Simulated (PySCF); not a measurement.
Job file and geometry (Å, from GFN2-xTB) of a spin–spin coupling run on `InChI=1S/C3H4Br2O/c4-3(5)1-2-6/h2-3H,1H2`, B3LYP/pcJ-1 Br:pcSseg-1 indirect spin-spin coupling, non-relativistic, gas phase in PySCF 2.14.0, density-fitted response routines; density fitting, a coarse starting grid and PySCF grid level 2 are the driver's defaults:

```
$ OMP_NUM_THREADS=1 python probes_run.py task.json out

{"job": {"kind": "j", "xc": "B3LYP", "basis": "pcJ-1"}, "charge": 0, "multiplicity": 1}
O      1.641012     1.221680     0.376869
C      1.439636     0.228325    -0.255576
C      0.139558    -0.541249    -0.269099
C     -0.959874     0.209669     0.454302
Br    -1.558787     1.740425    -0.600501
Br    -2.476134    -0.964501     0.828488
H      2.219098    -0.233750    -0.888768
H     -0.142979    -0.757112    -1.303352
H      0.324930    -1.502972     0.223345
H     -0.617577     0.604138     1.411763
```

Q: Write the output of this run.

A: 
```
coarse grid: 45272 points
cycle   1  E = -5339.6163017654  dE = -1.667e+00  |g| = 1.289e+00  |ddm| = 2.918e+00
cycle   2  E = -5339.0681219545  dE =  5.482e-01  |g| = 1.915e+00  |ddm| = 2.649e+00
cycle   3  E = -5339.7052262188  dE = -6.371e-01  |g| = 6.038e-01  |ddm| = 2.417e+00
cycle   4  E = -5339.7674435975  dE = -6.222e-02  |g| = 9.446e-02  |ddm| = 4.021e-01
cycle   5  E = -5339.7684051167  dE = -9.615e-04  |g| = 3.886e-02  |ddm| = 8.804e-02
cycle   6  E = -5339.7687136797  dE = -3.086e-04  |g| = 1.519e-02  |ddm| = 3.672e-02
cycle   7  E = -5339.7687549637  dE = -4.128e-05  |g| = 4.884e-03  |ddm| = 1.568e-02
cycle   8  E = -5339.7687610417  dE = -6.078e-06  |g| = 9.887e-04  |ddm| = 4.915e-03
final grid: 92472 points
cycle   9  E = -5339.7687124679  dE =  4.178e-07  |g| = 1.895e-03  |ddm| = 2.880e-03
cycle  10  E = -5339.7687102479  dE =  2.220e-06  |g| = 3.998e-03  |ddm| = 3.877e-03
cycle  11  E = -5339.7687130993  dE = -2.851e-06  |g| = 2.846e-04  |ddm| = 2.732e-03
cycle  12  E = -5339.7687131134  dE = -1.402e-08  |g| = 5.151e-05  |ddm| = 2.411e-04
cycle  13  E = -5339.7687131139  dE = -5.821e-10  |g| = 7.553e-06  |ddm| = 4.939e-05
converged SCF energy = -5339.7687131139

Indirect spin-spin couplings (Hz)
  i      j    bonds     total        FC       PSO       DSO        SD
  0 O    1 C    1     32.760    12.075    20.753    -0.067         -
  0 O    2 C    2      1.151    -1.237     2.372     0.016         -
  0 O    3 C    3     -1.831    -1.943     0.169    -0.057         -
  0 O    6 H    2     -4.026    -7.391     2.986     0.379         -
  0 O    7 H    3     -1.806    -2.431     0.401     0.225         -
  0 O    8 H    3     -1.944    -2.259     0.132     0.182         -
  1 C    2 C    1     37.553    39.361    -2.122     0.314         -
  1 C    3 C    2     -1.765    -1.799    -0.105     0.139         -
  1 C    6 H    1    181.129   181.147    -1.128     1.111         -
  1 C    7 H    2     -3.942    -3.906    -0.235     0.199         -
  1 C    8 H    2     -5.472    -5.585    -0.088     0.200         -
  1 C    9 H    3      3.042     3.100    -0.356     0.298         -
  2 C    3 C    1     41.218    42.266    -1.468     0.420         -
  2 C    6 H    2     28.404    28.574    -0.166    -0.004         -
  2 C    7 H    1    143.764   141.916     0.589     1.259         -
  2 C    8 H    1    135.118   133.149     0.755     1.214         -
  2 C    9 H    2     -0.272    -0.586     0.025     0.289         -
  3 C    6 H    3      6.679     6.466     0.380    -0.167         -
  3 C    7 H    2     -7.353    -7.630    -0.178     0.456         -
  3 C    8 H    2     -1.666    -2.034    -0.072     0.440         -
  3 C    9 H    1    193.140   191.949    -0.717     1.908         -
  6 H    7 H    3      1.301     0.907    -0.006     0.401         -
  6 H    8 H    3      0.296    -0.014     0.421    -0.111         -
  7 H    8 H    2    -20.905   -21.926     2.071    -1.050         -
  7 H    9 H    3     12.845    12.287     2.464    -1.906         -
  8 H    9 H    3      2.355     1.493     0.442     0.420         -
```

Size and cost of the density-fitted run: 230 basis functions, 73 s wall time on 1 thread of an Arm Neoverse N1, shared host.
